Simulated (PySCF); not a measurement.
Compound: C3H3CuN2S (singlet state).
Bonds: Cu1–C2, Cu1–N8, C2–N3, N3–C4, N8–C9, C9–S10. Hydrogens: H5, H6, H7 on C4.

Computed, not measured: PBE0-D3(BJ)/def2-SVP geometry optimisation, gas phase (PySCF 2.14.0).

Q: List the bond lengths and angles at this level.

A: 
```json
{"bond": "Cu1–C2", "length (bohr)": "3.447"}
{"bond": "Cu1–N8", "length (bohr)": "3.429"}
{"bond": "C2–N3", "length (bohr)": "2.200"}
{"bond": "N3–C4", "length (bohr)": "2.658"}
{"bond": "C4–H5, C4–H6, C4–H7", "length (bohr)": "2.078"}
{"bond": "N8–C9", "length (bohr)": "2.244"}
{"bond": "C9–S10", "length (bohr)": "3.022"}
```

Bonds in one row agree within 0.02 bohr and their mean is given. A selection of angles:
```json
{"angle": "C2–Cu1–N8", "degrees": "179.8"}
{"angle": "Cu1–C2–N3", "degrees": "179.5"}
{"angle": "C2–N3–C4", "degrees": "179.9"}
{"angle": "N3–C4–H5", "degrees": "109.8"}
{"angle": "H5–C4–H6", "degrees": "109.2"}
{"angle": "Cu1–N8–C9", "degrees": "178.0"}
{"angle": "N8–C9–S10", "degrees": "179.9"}
```

The 7 heavy atoms lie on one line within 0.05 Å. The C–N distances run from 1.164 Å (C2–N3) to 1.406 Å (N3–C4), a spread of 0.242 Å.

Point group: near C3v, missed by 0.10 Å at most; the miss may be what the optimiser left on a soft mode (Cs holds within 0.08 Å). No frequency check.

The PBE0-D3(BJ)/def2-SVP geometry optimisation behind this (10 atoms in its input) took 1.8 min of wall time on one thread of Arm Neoverse N1, with a peak memory of 0.51 GiB. The host was shared with other jobs.
